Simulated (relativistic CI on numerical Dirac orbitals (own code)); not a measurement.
**Fr⁶⁸⁺: q coefficients and field-shift factors**

These numbers are calculated, not measured: Dirac-Coulomb-Breit CI, KLI orbitals optimised for each configuration, derivatives by finite differences, unscaled Slater integrals, QED left out (own radial code, finite nucleus).

Configurations in the expansion (outside the closed core [Ne]): 3s²3p⁶3d, 3s²3p⁵3d², 3s3p⁶3d², 3s²3p⁶4s, 3s²3p⁶4p, 3p⁶3d³, 3p⁵3d⁴. Double excitations out of closed p, d and f shells are left out; levels of such configurations are missing from the list, as are those of other unlisted configurations, and high levels can miss mixing partners.

With x = (α/α₀)² − 1 an excitation energy changes as ω = ω₀ + qx; K = 2q/ω₀ is the relative enhancement. Terms are leading LS components, so labels can repeat. The field-shift factor is F = δν/δ⟨r²⟩ for the transition from the lowest level.

Lowest level 3s²3p⁶3d ²D3/2.

| Level | ω₀ (cm⁻¹) | q (cm⁻¹) | F (GHz/fm²) |
| --- | --- | --- | --- |
| 3s²3p⁶3d ²D5/2 | 1324452 | 1.362e+06 | 68.8 |
| 3s²3p⁵3d² ⁴D°3/2 | 2543455 | 222000 | 65.1 |
| 3s²3p⁵3d² ⁴D°1/2 | 2580676 | 254400 | 66.7 |
| 3s²3p⁵3d² ⁴F°5/2 | 2614405 | 221700 | 65.9 |
| 3s²3p⁵3d² ²G°7/2 | 2630254 | 203500 | 65.3 |
| 3s²3p⁵3d² ²P°3/2 | 2876432 | 250900 | 68.5 |
| 3s²3p⁵3d² ⁴D°5/2 | 3805330 | 1.573e+06 | 133 |
| 3s²3p⁵3d² ⁴G°9/2 | 3843845 | 1.554e+06 | 133 |
| 3s²3p⁵3d² ⁴F°7/2 | 3882185 | 1.57e+06 | 135 |
| 3s²3p⁵3d² ⁴D°3/2 | 3925603 | 1.584e+06 | 133 |
| 3s²3p⁵3d² ⁴P°5/2 | 3941594 | 1.574e+06 | 134 |
| 3s²3p⁵3d² ²H°11/2 | 3951565 | 1.545e+06 | 135 |
| 3s²3p⁵3d² ²G°7/2 | 3968584 | 1.561e+06 | 135 |

At this charge energies of transitions that change n are usually good to better than 1 %, and those within a shell (Δn = 0) to a few per cent.

(1) Which transition from the lowest level has the largest |K|?

Results:

(1) 3s²3p⁶3d ²D5/2 at 1324452 cm⁻¹, K = 2.06.
